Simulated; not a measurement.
The numbers below are computed, except where a source is named.
All-electron atom: the mendelevium ion Md30+ in [Xe] 4f14 5d3.

Code: a radial shooting solver on a logarithmic mesh with Libxc functionals. Model: Dirac Kohn-Sham, BLYP, spin-unpolarised, spherical densities, finite nucleus; open shells fill j = l - 1/2 first; Fermi nuclear charge, rms radius 5.89 fm (estimated from 0.836 A^(1/3) + 0.57 fm).

Energy parts (Ry):
part                        energy
total                  -70870.2593
kinetic                 92101.7384
electron-nucleus      -183197.9339
Hartree                 21300.9718
exchange-correlation    -1075.0356

Orbitals (lengths in bohr, moments of r in powers of bohr; <r^-3> diverges for s and p1/2):
orbital  occ.  eigenvalue (Ry)      <r^2>  <1/r>       <r^4>  <r^-3>
1s1/2       2        -10778.67  0.0001990  146.4   1.173e-07       -
2s1/2       2        -2140.230   0.002881  37.90  0.00001510       -
2p1/2       2        -2076.163   0.001934  37.99   8.319e-06       -
2p3/2       4        -1623.407   0.003087  25.42  0.00001879   49900
3s1/2       2        -602.6116    0.01871  13.63   0.0005345       -
3p1/2       2        -572.5699    0.01660  13.56   0.0004431       -
3p3/2       4        -465.5088    0.02258  10.22   0.0007982   12940
3d3/2       4        -418.2972    0.01673  10.12   0.0004918    2325
3d5/2       6        -397.8677    0.01829  9.521   0.0005776    1684
4s1/2       2        -206.1523    0.08442  5.877     0.01017       -
4p1/2       2        -192.0587    0.08293  5.778     0.01004       -
4p3/2       4        -162.4573     0.1076  4.635     0.01670    3654
4d3/2       4        -140.2341     0.1038  4.471     0.01633   632.2
4d5/2       6        -134.9581     0.1110  4.260     0.01861   444.5
4f5/2       6        -105.7938    0.09787  4.039     0.01617   117.3
4f7/2       8        -104.2914     0.1011  3.960     0.01716   108.4
5s1/2       2        -91.14325     0.3146  2.817      0.1348       -
5p1/2       2        -84.99478     0.3268  2.730      0.1469       -
5p3/2       4        -75.92616     0.4032  2.325      0.2218    1154
5d3/2       3        -66.46130     0.4373  2.184      0.2661   190.6
5d5/2       0        -64.87886     0.4597  2.112      0.2933   135.2

The highest occupied level is 5d3/2 at -904.25 eV. For comparison, the ionisation energy in NIST's Atomic Spectra Database is 920 eV (theoretical). In exact Kohn-Sham theory the highest level is minus the ionisation energy, but local and semilocal functionals leave it too shallow, through self-interaction and a potential that decays too fast; potentials with the right tail come closer. The density falls to 0.001 e/bohr^3 at r = 1.43 bohr.

Beside tabulated values, note that spin-unpolarised runs miss the spin-polarisation part of the exchange energy of open shells.

Timing: the run behind this took 0.14 s of wall time on one thread (processor not recorded).
